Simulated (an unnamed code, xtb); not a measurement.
GFN2-xTB against B3LYP (VWN5)-D3(BJ) for GeC(CH3)2, multiplicity 1. Each level is taken at its own relaxed geometries (xtb for GFN2-xTB; the unnamed code for the rest; where no basis is named, def2-TZVP; DFT functionals carry a dispersion term only where D3 is named).

The structure compared is the lowest at B3LYP (VWN5)-D3(BJ) among those that both levels reach and that pass the checks made (modes over 15 cm⁻¹, clear bonding, no singlet with degenerate open orbitals and, where defined, T1 under 0.022 for singlets or 0.03 for open shells and <S²> within 0.1 of the pure value). Its geometry at B3LYP (VWN5)-D3(BJ):

```xyz
10

Ge    -1.3663    -1.8771    -0.6780
C     -0.3386    -0.4655    -0.1686
C      1.1577    -0.5600    -0.0506
H      1.4843    -0.3269     0.9708
H      1.5503    -1.5496    -0.3014
H      1.6488     0.1645    -0.7125
C     -0.9261     0.8783     0.1654
H     -0.5176     1.6575    -0.4904
H     -2.0154     0.9103     0.0713
H     -0.6771     1.1685     1.1940
```
Charge 0, spin multiplicity 1.

| quantity | GFN2-xTB | B3LYP (VWN5)-D3(BJ) | GFN2-xTB − B3LYP (VWN5)-D3(BJ) |
|---|---|---|---|
| C[C]#[Ge][CH3] (Cs) above C[C](C)=[Ge] (C2v) (kcal/mol) | 44.9 | 36.0 | +8.9 |
| the same isomer, C[C]#[Ge][CH3], reached from another start (Cs) above C[C](C)=[Ge] (C2v) (kcal/mol) | 44.9 | 36.1 | +8.8 |
| Cs saddle (mode on H atoms) above the C2v minimum (kcal/mol) | 1.8 | 3.0 | -1.2 |
| mean C–C bond (Å) | 1.508 | 1.504 | +0.003 |
| mean C–Ge bond (Å) | 1.827 | 1.819 | +0.008 |
| mean C–H bond (Å) | 1.092 | 1.096 | -0.004 |
| highest mode (cm⁻¹) | 2979 | 3054 | -75 |
| harmonic zero-point energy (kcal/mol) | 49.46 | 49.99 | -0.52 |

Energy differences are electronic, without zero-point terms. The ab initio and DFT runs are restricted. Only some starts were tried; other isomers or loose complexes may lie lower. These singlets are restricted; the higher structures may have open shells. Modes are matched by rank, not by symmetry. 

B3LYP (VWN5)-D3(BJ) is itself an approximate functional, so these are differences between two approximations. Differences are taken before rounding.
The multiplicity was held at 1; other spin states were not compared, and one may lie lower.
Bonds are judged by distance (1.2 times the sum of covalent radii, 1.32 for bridging hydrogen, 1.5 where pieces are held stiffly; atoms across a flat four-ring of two O, N, S or halogen bridges, and doubly bridged s-block atoms, are not joined).
